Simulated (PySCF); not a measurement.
Someone meant to run CASSCF(4,5)/STO-3G (PySCF) on cyclopentadiene (C5H6), singlet, at a GFN2-xTB geometry.

PySCF was given this input:
```python
from pyscf import gto, scf, mcscf
import numpy

mol = gto.Mole()
mol.atom = '''
    C    -0.95666405    0.73882514   -0.18355562
    C     0.31829944    1.14612226   -0.14533637
    C     1.20801781   -0.02806340    0.09759991
    C     0.23763503   -1.15903715    0.19025223
    C    -1.00677532   -0.69321258    0.02492260
    H    -1.82611443    1.35186730   -0.34171327
    H     0.69026938    2.14712785   -0.26500233
    H     1.78876198    0.08526654    1.01565537
    H     1.92268715   -0.17148703   -0.71579463
    H     0.53900127   -2.17568497    0.36431933
    H    -1.91768276   -1.26489533    0.03923901
'''
mol.basis = 'sto-3g'
mol.verbose = 4
mol.build()

mf = scf.RHF(mol)
mf.kernel()
mc = mcscf.CASSCF(mf, 5, 4)
mc.fix_spin_(ss=0.0)
mc.max_cycle_macro = 1
mc.kernel()
occ = numpy.linalg.eigvalsh(mc.fcisolver.make_rdm1(mc.ci, mc.ncas, mc.nelecas))[::-1]
ss = mc.fcisolver.spin_square(mc.ci, mc.ncas, mc.nelecas)[0]
print('natural occupations', occ.round(4), ' <S^2>', round(ss, 4))
```

It wrote (shortened):

```
CAS (2e+2e, 5o), ncore = 16, nvir = 10
max_cycle_macro = 1
max_cycle_micro = 4
conv_tol = 1e-07
conv_tol_grad = None
orbital rotation max_stepsize = 0.02
orbital rotation threshold for CI restart = 0.01
augmented hessian ah_max_cycle = 30
augmented hessian ah_conv_tol = 1e-12
augmented hessian ah_linear dependence = 1e-14
augmented hessian ah_level shift = 1e-08
augmented hessian ah_start_tol = 2.5
augmented hessian ah_start_cycle = 3
augmented hessian ah_grad_trust_region = 3
kf_trust_region = 3
kf_interval = 4
ci_response_space = 4
ci_grad_trust_region = 3
with_dep4 0
natorb = False
canonicalization = True
sorting_mo_energy = False
ao2mo_level = 2
internal_rotation = False
******** <class 'pyscf.fci.addons.SpinPenaltyFCISolver'> ********
max. cycles = 50
conv_tol = 1e-08
davidson only = True
linear dependence = 1e-12
level shift = 0.001
max iter space = 12
nroots = 1
pspace_size = 400
spin = None
CASCI E = -190.522840121280  S^2 = 0.0000000
Set conv_tol_grad to 0.000316228
macro iter   1 ( 21 JK    4 micro), CASSCF E = -190.532678002385  dE = -9.83788111e-03  S^2 = 0.0000000
               |grad[o]|=0.0326  |grad[c]|=0.0154  |ddm|=0.0229  |maxRot[o]|=0.168
1-step CASSCF not converged,   1 macro ( 21 JK   4 micro) steps
CASSCF canonicalization
Density matrix diagonal elements [1.91309279e+00 1.84821547e+00 1.50984479e-01 8.76269424e-02
 8.03221048e-05]
CASSCF energy = -190.532678002385
CASCI E = -190.532678002385  E(CI) = -3.29268004709149  S^2 = 0.0000000
natural occupations [1.9136e+00 1.8484e+00 1.5050e-01 8.7400e-02 1.0000e-04]  <S^2> 0.0
```

Problem. Diagnose this run.

Solution. max_cycle_macro is too small. The run doesn't converge: `1-step CASSCF not converged,   1 macro ( 21 JK   4 micro) steps`. Mend: leave the default.
```diff
 mc.fix_spin_(ss=0.0)
-mc.max_cycle_macro = 1
 mc.kernel()
```
The mended run converges to -190.53574 Eh.
